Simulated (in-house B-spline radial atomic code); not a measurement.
Binding energies in the mendelevium ion Md²³⁺

NIST's tabulated ground configuration is [Xe] 4f14 5d10; each binding energy is the energy of the ion with one electron taken from that subshell, relaxed, less that of the parent. All numbers are computed (Dirac-Hartree-Fock, average of configuration; Fermi nucleus of rms radius 5.89206 fm) with a radial B-spline atomic code at the basis-set limit, not measured. Energies include first-order Breit, QED and recoil terms.

| subshell | X-ray name | binding energy (eV) | -ε (eV) | relaxation (eV) |
| --- | --- | --- | --- | --- |
| 1s | K | 146101 | 147232.0 | 103.4 |
| 2s | L1 | 28976.9 | 29185.2 | 57.3 |
| 2p1/2 | L2 | 28017.2 | 28234.8 | 64.0 |
| 2p3/2 | L3 | 21935.5 | 22071.3 | 55.6 |
| 3s | M1 | 8027.5 | 8089.1 | 28.5 |
| 3p1/2 | M2 | 7590 | 7653.2 | 30.4 |
| 3p3/2 | M3 | 6142.8 | 6185.3 | 26.0 |
| 3d3/2 | M4 | 5472.4 | 5514.4 | 30.0 |
| 3d5/2 | M5 | 5199.6 | 5236.7 | 28.6 |
| 4s | N1 | 2599.5 | 2618.0 | 9.8 |
| 4p1/2 | N2 | 2396 | 2414.4 | 10.0 |
| 4p3/2 | N3 | 1995.3 | 2007.1 | 8.0 |
| 4d3/2 | N4 | 1677.2 | 1687.9 | 8.5 |
| 4d5/2 | N5 | 1606.2 | 1615.4 | 7.9 |
| 4f5/2 | N6 | 1185.4 | 1194.6 | 9.1 |
| 4f7/2 | N7 | 1166.1 | 1174.6 | 8.8 |
| 5s | O1 | 1016 | 1020.3 | 1.8 |
| 5p1/2 | O2 | 927.3 | 931.3 | 1.7 |
| 5p3/2 | O3 | 814.9 | 817.1 | 1.3 |
| 5d3/2 | O4 | 676.7 | 678.3 | 1.2 |
| 5d5/2 | O5 | 658.3 | 659.6 | 1.0 |

Relaxation = -ε minus the binding energy without Breit, QED and recoil terms.

Emission lines follow as differences of binding energies, with λ = 12398.42 eV·Å / E:

| line | holes | energy (eV) | wavelength (Å) |
| --- | --- | --- | --- |
| K-L3 | 1s → 2p3/2 | 124165.1 | 0.099854 |
| K-L2 | 1s → 2p1/2 | 118083.4 | 0.105 |
| K-M3 | 1s → 3p3/2 | 139957.8 | 0.088587 |
| L3-M5 | 2p3/2 → 3d5/2 | 16735.9 | 0.74083 |
| L2-M4 | 2p1/2 → 3d3/2 | 22544.8 | 0.54995 |
| L1-M3 | 2s → 3p3/2 | 22834.1 | 0.54298 |
| L3-M1 | 2p3/2 → 3s | 13908.0 | 0.89146 |
| L2-N4 | 2p1/2 → 4d3/2 | 26340.0 | 0.47071 |
| M5-N7 | 3d5/2 → 4f7/2 | 4033.5 | 3.0739 |
| M4-N6 | 3d3/2 → 4f5/2 | 4287.0 | 2.8921 |

(1) What screening constant σ does Moseley's law, E = (3/4)·13.6057 eV·(Z - σ)², need for K-L3?

Moseley's non-relativistic formula needs a falling, then negative, screening constant for heavy elements, because relativity binds the 1s electron more strongly than the formula allows.

(2) What does it cost to remove both a 4f5/2 and a 5p1/2 electron?

(3) What does it cost to remove both a 4f7/2 and a 5p1/2 electron?

(4) What does it cost to remove both a 4f7/2 and a 4f5/2 electron?

Results:

(1) σ = -9.31.

(2) 2157.8 eV, which is 45.09 eV more than the two single binding energies together.

(3) 2138.7 eV, which is 45.3 eV more than the two single binding energies together.

(4) 2416.5 eV, which is 64.95 eV more than the two single binding energies together.

Run times: 27 timed runs behind this took 0.62 to 0.9 s of wall time each (median 0.66 s), on one thread (processor not recorded).
